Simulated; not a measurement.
At84+, 1 electrons, occupied as 1s1. All-electron calculation, scalar-relativistic Kohn-Sham, LDA (Slater exchange, VWN5 correlation), spin-polarised, spherical densities, finite nucleus; open shells are filled with parallel spins first (spin-orbit coupling, left out, can overturn this in heavy ions); Fermi nuclear charge, rms radius 5.5391 fm. Program: a radial shooting solver on a logarithmic mesh with Libxc functionals.

Normalised radial functions P(r) = r R(r), r in bohr:

r          1s up
0.001071  2.6368
0.001151  2.7717
0.001237  2.9120
0.001329  3.0577
0.001429  3.2088
0.001547  3.3828
0.001663  3.5449
0.001787  3.7120
0.001921  3.8839
0.002081  4.0802
0.002236  4.2611
0.002403  4.4456
0.002582  4.6332
0.002775  4.8232
0.003006  5.0362
0.00323   5.2286
0.003472  5.4206
0.003731  5.6110
0.004009  5.7985
0.004343  6.0018
0.004668  6.1783
0.005016  6.3469
0.00539   6.5058
0.005793  6.6528
0.006275  6.7996
0.006744  6.9143
0.007247  7.0101
0.007788  7.0846
0.00837   7.1354
0.009067  7.1611
0.009744  7.1542
0.01047   7.1167
0.01125   7.0469
0.01209   6.9432
0.0131    6.7873
0.01408   6.6097
0.01513   6.3969
0.01626   6.1500
0.01747   5.8704
0.01893   5.5245
0.02034   5.1850
0.02186   4.8230
0.02349   4.4434
0.02545   4.0075
0.02735   3.6091
0.02939   3.2114
0.03158   2.8209
0.03394   2.4436
0.03677   2.0471
0.03951   1.7161
0.04246   1.4138
0.04563   1.1433
0.04904   0.9061
0.05312   0.6823
0.05709   0.5157
0.06135   0.3802

1s up: eigenvalue -109365 eV, 0 radial nodes, <r> = 0.0151 bohr, 90 % of the charge inside 0.0278 bohr.

Cost: the run behind this took 0.03 s of wall time on one thread (processor not recorded).
